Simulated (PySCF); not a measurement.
Species: bromopentafluoroethane, C2BrF5.
SMILES: `FC(F)(F)C(F)(F)Br`

A PySCF run (density fitting, gas phase, GFN2-xTB geometry) gave HOMO -9.07 eV, LUMO -0.81 eV, dipole 0.27 D and E = -3148.730 Eh.

Question: Which of these levels was it?
A. CAM-B3LYP/def2-SVPD
B. PBE0/pcSseg-1
C. HSE06/pcSseg-1
D. HCTH407/pcSseg-1
E. PBE0/cc-pVDZ

Answer: E. It is PBE0/cc-pVDZ. All candidates on this geometry:

```csv
level and settings,kind,basis functions,SCF cycles,E (Eh),HOMO (eV),LUMO (eV),dipole (D)
"HCTH407/pcSseg-1, energy threshold 1e-08 Eh",GGA,160,10,-3150.5155,-7.92,-2.14,0.35
HSE06/pcSseg-1,"screened hybrid, exact exchange at short range",160,12,-3148.4412,-8.88,-1.51,0.49
PBE0/pcSseg-1,global hybrid,160,12,-3148.4099,-9.30,-1.11,0.47
"PBE0/cc-pVDZ, grid level 4",global hybrid,125,11,-3148.7297,-9.07,-0.81,0.27
CAM-B3LYP/def2-SVPD,range-separated hybrid,196,11,-3148.8503,-10.74,-0.36,0.69
```

The nearest other candidate, by the summed differences of HOMO and LUMO, is PBE0/pcSseg-1: its HOMO differs by -0.23 eV and its LUMO by -0.30 eV. Cycle counts include a coarse-grid stage where the run had one.

Conformer computed: `[F:1][C:2]([F:3])([F:4])[C:5]([F:6])([F:7])[Br:8]`: F1–C2–C5–F6 59°.

Wall-clock times with 8 atoms in the input: PBE0/pcSseg-1 NMR shielding, 17 s; HCTH407/pcSseg-1 NMR shielding, 28 s; PBE0/cc-pVDZ NMR shielding, 29 s; TDDFT CAM-B3LYP/def2-SVPD, 40 s; HSE06/pcSseg-1 NMR shielding, 44 s. They ran on one thread of Intel Xeon Platinum 8259CL (where recorded). Each time covers all that its run computed. Some hosts were shared with other jobs, which can slow a run.
